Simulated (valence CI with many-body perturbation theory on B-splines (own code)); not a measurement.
The numbers below are computed, except where a source is named.
# From CI to CI+MBPT in Ts LXXXVI

Method: valence CI with perturbative core correlation (CI+MBPT): four valence electrons over a frozen Dirac-Fock core [Ar] 3d10, radial functions for each j: 11 s, 11 p, 9 d, 7 f, 5 g, 2 h, 1 i, with the one-electron correlation potential Σ1, the two-electron term Σ2, the three-electron term Σ3, Breit, model QED; selected CI, second order for the rest (own B-spline code, finite nucleus).

The last digits are not significant, and no measured levels were compared; by estimate large intervals hold to a few tenths of a per cent, small ones and those within an open d or f shell to about a per cent. The start configuration was taken from a lighter ion of the sequence.

Each rung adds one term. CI alone is the Dirac-Coulomb CI over the frozen core; QED comes last and gives the full result, which names the levels. Energies are above (4s^2 4p1/2^2) J=0 on the same rung, in × 10³ cm⁻¹.

Levels are named by their leading jj configuration (3d3/2^4 stands for four electrons in 3d with j = 3/2), which in mixed levels can hold well under half, so a name can repeat and another be missing.

```
                 Level  CI alone
(4s^2 4p1/2 4p3/2) J=1     10110
(4s^2 4p1/2 4p3/2) J=2     10168
(4s 4p1/2^2 4p3/2) J=2     11888
(4s 4p1/2^2 4p3/2) J=1     12098
(4s^2 4p1/2 4d3/2) J=2     12678
(4s^2 4p1/2 4d3/2) J=1     12987
(4s 4p1/2^2 4d3/2) J=1     14471
(4s^2 4p1/2 4d5/2) J=2     14562
(4s 4p1/2^2 4d3/2) J=2     14541
(4s^2 4p1/2 4d5/2) J=3     14587
(4s 4p1/2^2 4d5/2) J=3     16322
(4s 4p1/2^2 4d5/2) J=2     16443
(4s^2 4p1/2 4f5/2) J=3     17216
(4s^2 4p1/2 4f5/2) J=2     17325
(4s^2 4p1/2 4f7/2) J=3     17847
(4s^2 4p1/2 4f7/2) J=4     17860
```

(1) What do these energies become with core correlation, Breit and QED?

(2) How does the ionisation energy move along the ladder, and which term matters most?

## Answers

(1) (4s^2 4p1/2 4p3/2) J=1 10014 (-95.85); (4s^2 4p1/2 4p3/2) J=2 10070 (-98.77); (4s 4p1/2^2 4p3/2) J=2 11797 (-90.95); (4s 4p1/2^2 4p3/2) J=1 12001 (-96.98); (4s^2 4p1/2 4d3/2) J=2 12553 (-125.59); (4s^2 4p1/2 4d3/2) J=1 12851 (-135.83); (4s 4p1/2^2 4d3/2) J=1 14356 (-115.64); (4s^2 4p1/2 4d5/2) J=2 14414 (-148.00); (4s 4p1/2^2 4d3/2) J=2 14422 (-118.74); (4s^2 4p1/2 4d5/2) J=3 14437 (-150.39); (4s 4p1/2^2 4d5/2) J=3 16179 (-142.80); (4s 4p1/2^2 4d5/2) J=2 16301 (-142.03); (4s^2 4p1/2 4f5/2) J=3 17048 (-168.24); (4s^2 4p1/2 4f5/2) J=2 17160 (-165.17); (4s^2 4p1/2 4f7/2) J=3 17670 (-177.06); (4s^2 4p1/2 4f7/2) J=4 17679 (-180.58).

(2) CI alone 8788.6, + Σ1 8791.5, + Σ2 8792.9, + Σ3 8792.7, + Breit 8770.5, + QED 8768.1 eV. The largest step is Breit, -22.2 eV.

The calculation behind this took 4.7 min of wall time on one thread of AMD EPYC 7R43 (Zen 3). The host was shared, so the time is rough.
